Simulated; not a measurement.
Dy+, configuration [Xe] 4f10 6s1 (the NIST ground configuration).

Calculated with a radial shooting solver on a logarithmic mesh with Libxc functionals: Dirac Kohn-Sham, BLYP, spin-unpolarised, spherical densities, finite nucleus; open shells fill j = l - 1/2 first; Fermi nuclear charge, rms radius 5.2218 fm.

Energy parts (eV):
| part | energy |
|---|---|
| total | -331103.20 |
| kinetic | 363147.40 |
| electron-nucleus | -815961.17 |
| Hartree | 128925.71 |
| exchange-correlation | -7215.13 |

Orbitals (lengths in bohr, moments of r in powers of bohr; r(90%) holds 90 % of the orbital's charge):
[
 {"orbital": "1s1/2", "occ.": "2", "eigenvalue (eV)": "-53602.84", "r(90%)": "0.0382", "<r^2>": "0.0006095"},
 {"orbital": "2s1/2", "occ.": "2", "eigenvalue (eV)": "-8926.708", "r(90%)": "0.139", "<r^2>": "0.009461"},
 {"orbital": "2p1/2", "occ.": "2", "eigenvalue (eV)": "-8491.425", "r(90%)": "0.123", "<r^2>": "0.006845"},
 {"orbital": "2p3/2", "occ.": "4", "eigenvalue (eV)": "-7690.933", "r(90%)": "0.132", "<r^2>": "0.008071"},
 {"orbital": "3s1/2", "occ.": "2", "eigenvalue (eV)": "-1991.339", "r(90%)": "0.344", "<r^2>": "0.06278"},
 {"orbital": "3p1/2", "occ.": "2", "eigenvalue (eV)": "-1801.211", "r(90%)": "0.336", "<r^2>": "0.05827"},
 {"orbital": "3p3/2", "occ.": "4", "eigenvalue (eV)": "-1634.997", "r(90%)": "0.355", "<r^2>": "0.06522"},
 {"orbital": "3d3/2", "occ.": "4", "eigenvalue (eV)": "-1307.741", "r(90%)": "0.327", "<r^2>": "0.05171"},
 {"orbital": "3d5/2", "occ.": "6", "eigenvalue (eV)": "-1271.440", "r(90%)": "0.332", "<r^2>": "0.05364"},
 {"orbital": "4s1/2", "occ.": "2", "eigenvalue (eV)": "-398.5607", "r(90%)": "0.762", "<r^2>": "0.3173"},
 {"orbital": "4p1/2", "occ.": "2", "eigenvalue (eV)": "-323.5515", "r(90%)": "0.787", "<r^2>": "0.3327"},
 {"orbital": "4p3/2", "occ.": "4", "eigenvalue (eV)": "-286.3785", "r(90%)": "0.831", "<r^2>": "0.3713"},
 {"orbital": "4d3/2", "occ.": "4", "eigenvalue (eV)": "-162.7947", "r(90%)": "0.908", "<r^2>": "0.4235"},
 {"orbital": "4d5/2", "occ.": "6", "eigenvalue (eV)": "-156.0666", "r(90%)": "0.925", "<r^2>": "0.4389"},
 {"orbital": "5s1/2", "occ.": "2", "eigenvalue (eV)": "-55.0922", "r(90%)": "1.88", "<r^2>": "1.911"},
 {"orbital": "5p1/2", "occ.": "2", "eigenvalue (eV)": "-34.9355", "r(90%)": "2.17", "<r^2>": "2.471"},
 {"orbital": "5p3/2", "occ.": "4", "eigenvalue (eV)": "-30.2405", "r(90%)": "2.34", "<r^2>": "2.849"},
 {"orbital": "4f5/2", "occ.": "6", "eigenvalue (eV)": "-9.7334", "r(90%)": "1.52", "<r^2>": "1.040"},
 {"orbital": "6s1/2", "occ.": "1", "eigenvalue (eV)": "-8.8894", "r(90%)": "5.39", "<r^2>": "15.42"},
 {"orbital": "4f7/2", "occ.": "4", "eigenvalue (eV)": "-8.8575", "r(90%)": "1.57", "<r^2>": "1.103"}
]

The highest occupied level is 4f7/2 at -8.858 eV. The electron density at the nucleus is 7.405e+05 e/bohr^3.

The run behind this took 0.13 s of wall time on one thread (processor not recorded).
